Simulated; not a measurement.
`N[SiH2][GeH3]` + `C[CH](O)[GaH2]` → `C[CH]([GaH2])O[SiH2][GeH3]` + NH₃  (ligand exchange at the Si–N bond)

Isolated molecules relaxed with PBE0-D4/def2-TZVP; ΔE leaves out vibrations. CCSD(T)/CBS adds triple-zeta CCSD(T) − MP2 to the extrapolated MP2 energy (def2 sets, frozen cores). This one scheme is used for every species. Functionals use def2-TZVPP. B3LYP here is the variant with VWN-RPA as its local correlation; programs differ in this. For Ga, Ge outer-core shells are correlated without core-valence functions, which leaves a few kJ/mol of doubt a bond. Scalar relativity is left out up to krypton. One conformer a species, not always the lowest. Close contacts that the SMILES don't draw, and that count in the energies: Ga···O 2.32 Å in `C[CH](O)[GaH2]`; O···Ga 2.40 Å in `C[CH]([GaH2])O[SiH2][GeH3]`.

`N[SiH2][GeH3]`:

Z-matrix (Å, degrees):
```
Si
Ge 1 2.379
N 1 1.723 2 108.4
H 1 1.496 2 107.9 3 -126.0
H 1 1.487 2 110.7 3 117.5
H 2 1.539 1 111.0 3 173.1
H 2 1.542 1 110.4 3 53.9
H 2 1.538 1 111.7 3 -65.9
H 3 1.008 1 119.6 2 166.2
H 3 1.007 1 119.8 2 -51.1
```

`C[CH](O)[GaH2]`:

```xyz
11

C    -0.750   -0.333   -1.148
C     0.142   -0.571    0.035
O    -0.560   -0.344    1.312
Ga    1.395    0.775    0.746
H    -0.209   -0.549   -2.073
H    -1.638   -0.976   -1.123
H    -1.081    0.710   -1.205
H     0.478   -1.607    0.076
H    -1.288    0.264    1.146
H     0.929    2.266    0.555
H     2.582    0.366    1.679
```

`C[CH]([GaH2])O[SiH2][GeH3]`:

```xyz
17

C     0.695    0.837   -1.597
C     0.465    1.001   -0.119
Ga    1.779    1.957    1.019
O     0.818   -0.204    0.622
Si    0.031   -1.657    0.516
Ge   -2.330   -1.340    0.370
H     1.737    0.591   -1.814
H     0.453    1.769   -2.114
H     0.063    0.051   -2.029
H    -0.583    1.243    0.089
H     3.280    1.940    0.560
H     1.329    2.501    2.419
H     0.488   -2.437   -0.668
H     0.394   -2.409    1.743
H    -2.856   -0.463    1.519
H    -3.035   -2.705    0.443
H    -2.730   -0.674   -0.960
```

NH₃:

```xyz
4

N    -0.083    0.263   -0.060
H     0.922    0.202    0.044
H    -0.492   -0.074    0.803
H    -0.347   -0.390   -0.788
```

```csv
level,ΔE (kJ/mol),difference from CCSD(T)/CBS
revPBE-D4,-42.7,5.1
BLYP-D4,-50.1,-2.3
B97M-V,-44.1,3.7
ωB97M-V,-44.5,3.3
B2PLYP,-43.1,4.7
B3LYP,-37.9,9.9
RPA@PBE/def2-TZVPP,-48.5,-0.7
HF/def2-SVP,-46.6,1.2
SCS-MP2/def2-TZVPP,-49.3,-1.5
HF/CBS(def2),-49.6,-1.8
CCSD(T)/CBS,-47.8,0
```

Largest T1 diagnostic among the species: 0.013.

The D4 term adds −13.3 kJ/mol with B3LYP and −8.2 kJ/mol with PBE0; it sums over pairs of atoms, weighted by their polarisabilities, and B3LYP, whose exchange is more repulsive, gets the larger term. From PBE to PBE0 (25 % exact exchange), in def2-TZVPP and without D4, ΔE moves by −3.7 kJ/mol. Leaving LDA and LC-ωPBE aside and taking each functional with its dispersion term where it has one, the values, not all of them listed here, spread over 16.4 kJ/mol, from BHLYP-D4 to PBE-D4.

CCSD(T)/CBS has its own doubt, a few kJ/mol and more with outer-core shells, so smaller differences from it don't rank the levels.

Wall-clock times of runs on species here (4 to 17 atoms): BLYP-D4/def2-TZVPP single point (4 runs), 0.46 to 13 s each on 2 threads, plus one NVIDIA H100 GPU for one of the runs; PBE-D4/def2-TZVPP single point (4 runs), 1.1 to 8.5 s each on 2 threads, plus one NVIDIA H100 GPU for one of the runs; PBE0-D4/def2-TZVPP single point (4 runs), 0.46 to 7 s each on 2 threads, plus one NVIDIA H100 GPU for one of the runs; B97M-V/def2-TZVPP single point (4 runs), 1.2 to 13 s each on 2 threads, plus one NVIDIA H100 GPU for one of the runs; CCSD(T)/def2-TZVPP single point (4 runs), 1.6 s to 2.3 min each on 2 threads, plus one NVIDIA H100 GPU for 2 of the runs; PBE0-D4/def2-TZVP vibrational analysis (3 runs), 7.5 s to 2.5 min each on 2 threads, plus one NVIDIA H100 GPU for one of the runs. They ran on AMD EPYC 7R13 or Arm Neoverse V1. The hosts and some GPUs were shared, and the program was a development build.
